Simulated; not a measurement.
Reaction (formal exchange of groups at a Zn–Al bond): `[NH2][Zn][AlH][F]` + `FCCF` → `[NH2][Zn][CH2]F` + `F[CH2][AlH][F]`

Isolated molecules relaxed with PBE0-D4/def2-TZVP; ΔE leaves out vibrations. CCSD(T)/CBS is the MP2 limit (def2-TZVPP, def2-QZVPP) plus CCSD(T) − MP2 in def2-TZVPP, frozen cores. DFT in def2-TZVPP. Scalar relativity is left out up to krypton. Each species was taken in one conformer, which may not be the lowest.

```json
{"level": "PBE-QIDH", "ΔE (eV)": "0.87"}
{"level": "HF/def2-SVP", "ΔE (eV)": "1.12"}
```

(1) What does CCSD(T)/CBS give? (Estimate.)

Largest T1 diagnostic among the species: 0.016.

## Answers

(1) The program gave: +0.80 eV. The listed levels differ from it by 0.07, 0.32 eV.

From PBE to PBE0 (25 % exact exchange), in def2-TZVPP and without D4, ΔE moves by +0.07 eV. In def2-TZVPP, CCSD(T) changes the Hartree–Fock value by −0.22 eV (the triples alone add −0.02 eV) and MP2 by −0.29 eV.

Wall times of runs on species here: PBE0-D4/def2-TZVP vibrational analysis (4 runs), 32 s to 2.5 min each. They ran on 2 to 4 threads of Arm Neoverse V1 or Arm Neoverse V2. Shared hosts; development build.
